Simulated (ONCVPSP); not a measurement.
Building the ONCV potential for At (Z = 85) (PBE, fully relativistic).

* Element: At (Z = 85)
* Generator: ONCVPSP 4.0.1
* Type: optimised norm-conserving Vanderbilt (ONCV)
* Functional: PBE
* Relativity: fully relativistic
* Frozen core: [Xe] 4f14 5d10
* Valence charge: 7
* Reference configuration: 6s2 6p5
* Partial waves: 6s: rc 1.75 bohr, ncon 3, nbas 7, qcut 3.2 1/bohr, 3 projectors, debl 0.7 Ha; 6p: rc 2.20 bohr, ncon 4, nbas 7, qcut 3.6 1/bohr, 2 projectors, debl 0.9 Ha; d scattering state at 0.15 Ha: rc 2.00 bohr, ncon 4, nbas 7, qcut 4.4 1/bohr, 1 projector
* Local potential: polynomial inside 1.15 bohr (lpopt 4, dvloc0 3 Ha)
* Core correction: Teter function, fcfact 2.25, rcfact 1.1

Open shells are filled in proportion to 2j + 1.

All-electron outer shells of the reference configuration (PBE, scalar-relativistic, ld1.x):

```json
{"shell": "5p", "level (eV)": "-116.83", "outermost node (bohr)": "0.46", "outermost maximum (bohr)": "0.82"}
{"shell": "5d", "level (eV)": "-39.62", "outermost node (bohr)": "0.49", "outermost maximum (bohr)": "0.97"}
{"shell": "6s", "level (eV)": "-19.37", "outermost node (bohr)": "0.93", "outermost maximum (bohr)": "1.70"}
{"shell": "6p", "level (eV)": "-6.67", "outermost node (bohr)": "1.07", "outermost maximum (bohr)": "2.19"}
```

Problem. Is a potential produced?

Solution. No. ONCVPSP 4.0.1 stopped with "ERROR pspot: first pseudo wave function has node, program will stop": the optimised pseudo-wave of the first projector has a node, so the radial equation cannot be inverted for a potential. It happened in the d channel.

Time and hardware: the ONCVPSP run behind this lasted 1.8 s of wall time on one thread (processor not recorded).
